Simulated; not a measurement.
Values are calculated unless marked as measured or tabulated.
Species: Cu+. Configuration: [Ar] 3d10. Level of theory: scalar-relativistic Kohn-Sham, LDA (Slater exchange, Perdew-Wang correlation), spin-polarised, spherical densities, point nucleus (a radial shooting solver on a logarithmic mesh with Libxc functionals).

Local quantities along the radius. ELF = 1/(1 + alpha^2) is the electron localisation function; alpha = (tau - tau_W)/tau_unif compares the Pauli kinetic energy density with that of the uniform gas (summed over spins); 4 pi r^2 rho is in e/bohr. tau is taken from the large components.

r (bohr),ELF,alpha,4 pi r^2 rho
0.001952,1.000,0.01727,0.8157
0.002218,1.000,0.01736,1.032
0.002501,1.000,0.01752,1.283
0.002842,1.000,0.01777,1.615
0.003205,1.000,0.01810,2.000
0.003613,1.000,0.01852,2.470
0.004107,1.000,0.01911,3.082
0.00463,1.000,0.01979,3.781
0.005221,1.000,0.02062,4.619
0.005934,1.000,0.02172,5.692
0.00669,0.999,0.02298,6.889
0.007604,0.999,0.02465,8.391
0.008573,0.999,0.02657,10.03
0.009666,0.999,0.02895,11.91
0.01099,0.999,0.03215,14.17
0.01239,0.999,0.03594,16.52
0.01397,0.998,0.04079,19.08
0.01587,0.998,0.04754,21.96
0.0179,0.997,0.05593,24.72
0.02034,0.995,0.06805,27.61
0.02293,0.993,0.08372,30.13
0.02586,0.989,0.1056,32.30
0.02939,0.981,0.1393,34.06
0.03314,0.967,0.1858,35.03
0.03766,0.937,0.2603,35.24
0.04246,0.882,0.3660,34.66
0.04788,0.786,0.5223,33.42
0.05441,0.633,0.7620,31.64
0.06135,0.474,1.052,29.91
0.06917,0.353,1.355,28.56
0.07862,0.290,1.564,28.01
0.08864,0.296,1.542,28.63
0.1007,0.369,1.308,30.59
0.1136,0.489,1.023,33.35
0.1281,0.622,0.7795,36.40
0.1456,0.732,0.6046,39.07
0.1641,0.791,0.5139,40.14
0.1851,0.810,0.4845,39.21
0.2103,0.783,0.5258,35.93
0.2371,0.693,0.6651,31.23
0.2695,0.504,0.9925,25.65
0.3039,0.309,1.495,21.19
0.3426,0.210,1.937,18.45
0.3894,0.228,1.838,17.83
0.4391,0.356,1.346,18.99
0.499,0.552,0.9016,20.97
0.5626,0.687,0.6747,22.33
0.6344,0.753,0.5735,22.38
0.721,0.769,0.5480,20.74
0.8129,0.749,0.5791,17.93
0.9166,0.696,0.6606,14.49
1.042,0.603,0.8121,10.83
1.175,0.486,1.029,7.835
1.335,0.353,1.354,5.331
1.505,0.246,1.749,3.619
1.697,0.168,2.226,2.413
1.929,0.111,2.827,1.536
2.175,0.075,3.524,0.9806
2.452,0.048,4.458,0.6034
2.787,0.028,5.942,0.3397
3.142,0.015,8.167,0.1850
3.571,0.007,12.22,0.08833
4.026,0.003,19.11,0.03995

On this mesh the ELF has minima near r = 0.079, 0.34 bohr, which separate the shells, and maxima near 0.19 (0.81), 0.72 (0.77).

Self-consistent cycle (total energy in hartree, residual of the potential): 1: -1647.591875, 5e+00; 2: -1651.099994, 2e+00; 3: -1651.801872, 8e-01; 4: -1651.529492, 1e+00; 5: -1651.856343, 6e-01; 6: -1651.951351, 9e-02; 7: -1651.952715, 6e-02; 8: -1651.953784, 7e-03; 9: -1651.953801, 7e-04; 10: -1651.953801, 9e-05; 11: -1651.953801, 5e-05; 12: -1651.953801, 8e-06; 13: -1651.953801, 4e-08; 14: -1651.953801, 2e-08; 15: -1651.953801, 7e-09; 16: -1651.953801, 4e-09.

The run behind this took 0.16 s of wall time on one thread of Arm Neoverse V2. The host was shared, so the time is rough.
